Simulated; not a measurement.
Consider the redistribution: `B[SiH](N)P` + `Cl[SiH2][SeH]` → `P[SiH2][SeH]` + `B[SiH](N)Cl`.

Gas-phase electronic energies from the program, PBE0-D4/def2-TZVP geometries. CCSD(T)/CBS adds triple-zeta CCSD(T) − MP2 to the extrapolated MP2 energy (def2 sets, frozen cores). DFT in def2-TZVPP. B3LYP here is the variant with VWN-RPA as its local correlation; programs differ in this. HSE06 is defined as in plane-wave codes. For Se outer-core shells are correlated without core-valence functions, which leaves a few kJ/mol of doubt a bond. Scalar relativity is left out up to krypton. Each species was taken in one conformer, which may not be the lowest. Close contacts that the SMILES don't draw, and that count in the energies: Cl···B 2.18 Å in `B[SiH](N)Cl`.

`B[SiH](N)P`:

```xyz
11

B    -0.450   -1.058   -0.806
Si   -0.304    0.715   -0.041
N    -1.013    1.108    1.460
P     1.773   -0.313    0.001
H    -0.329   -1.239   -1.980
H    -0.764   -1.961   -0.082
H    -0.107    1.951   -0.831
H    -0.719    1.905    1.999
H    -1.410    0.387    2.039
H     2.111    0.088   -1.318
H     1.209   -1.584   -0.441
```

`Cl[SiH2][SeH]`:

```xyz
6

Cl    1.315   -1.900   -0.422
Si    0.028   -0.307   -0.398
Se    0.310    0.697    1.619
H     0.381    0.599   -1.515
H    -1.351   -0.817   -0.571
H    -0.684    1.728    1.286
```

`P[SiH2][SeH]`:

Z-matrix (Å, degrees):
```
Si
Se 1 2.282
P 1 2.247 2 109.8
H 1 1.485 2 110.7 3 -119.8
H 1 1.485 2 110.7 3 119.8
H 2 1.470 1 93.9 3 179.8
H 3 1.421 1 93.5 2 46.9
H 3 1.421 1 93.5 2 -47.0
```

`B[SiH](N)Cl`:

Z-matrix (Å, degrees):
```
B
Cl 1 2.183
Si 1 1.939 2 64.7
H 1 1.192 2 105.2 3 116.7
H 1 1.195 2 104.7 3 -114.5
N 3 1.689 1 124.5 2 -104.3
H 3 1.479 1 127.4 2 86.5
H 6 1.006 3 123.0 1 164.9
H 6 1.007 3 121.7 1 4.4
```

```
         level  ΔE (kcal/mol)  difference from CCSD(T)/CBS
        PBE-D4           -1.4                          0.1
     r2SCAN-D4           -1.2                          0.3
        B97M-V           -1.0                          0.5
       PBE0-D4           -1.4                          0.1
    r2SCANh-D4           -1.2                          0.3
      HSE06-D4           -1.4                          0.1
       ωB97X-V           -2.8                         -1.3
      PBE-QIDH           -1.4                          0.1
           PBE           -1.6                         -0.1
        revPBE           -2.0                         -0.5
        r2SCAN           -1.2                          0.3
         B3LYP           -3.0                         -1.5
         HSE06           -1.6                         -0.1
  MP2/def2-SVP           -3.3                         -1.8
  HF/CBS(def2)           -4.1                         -2.6
CCSD/CBS(def2)           -2.0                         -0.5
   CCSD(T)/CBS           -1.5                            0
```

Problem. What do rigid-rotor, harmonic-oscillator terms from PBE0-D4/def2-TZVP frequencies (298.15 K, 1 bar) make of the CCSD(T)/CBS value? (Best estimate.)

Solution. Computed: ΔZPE = +0.5 kcal/mol, ΔH = -1.1 kcal/mol, ΔS = -1 J/(mol·K), ΔG = -1.0 kcal/mol.

Largest T1 diagnostic among the species: 0.016.

Leaving LDA and LC-ωPBE aside and taking each functional with its dispersion term where it has one, the values, not all of them listed here, spread over 2.0 kcal/mol, from CAM-B3LYP-D4 to B97M-V. LDA lies +1.0 kcal/mol from PBE without D4. At CCSD(T), def2-SVP lies −2.2 kcal/mol from the extrapolated value and def2-TZVPP −0.4 kcal/mol.

CCSD(T)/CBS has its own doubt, a few kJ/mol and more with outer-core shells, so smaller differences from it don't rank the levels.

Wall times of runs on species here (6 to 11 atoms): PBE-D4/def2-TZVPP single point (4 runs), 2 to 4.1 s each; LC-wPBE/def2-TZVPP single point (3 runs), 2.3 to 4.2 s each; CAM-B3LYP-D4/def2-TZVPP single point (4 runs), 2.8 to 6 s each; r2SCANh-D4/def2-TZVPP single point (4 runs), 3.9 to 8.5 s each; B97M-V/def2-TZVPP single point (4 runs), 5.5 to 17 s each; PBE0-D4/def2-TZVP vibrational analysis (4 runs), 80 s to 3.5 min each. They ran on 2 threads of AMD EPYC 9B14 or Arm Neoverse V1 (where recorded). Some hosts were shared, and the program was a development build.
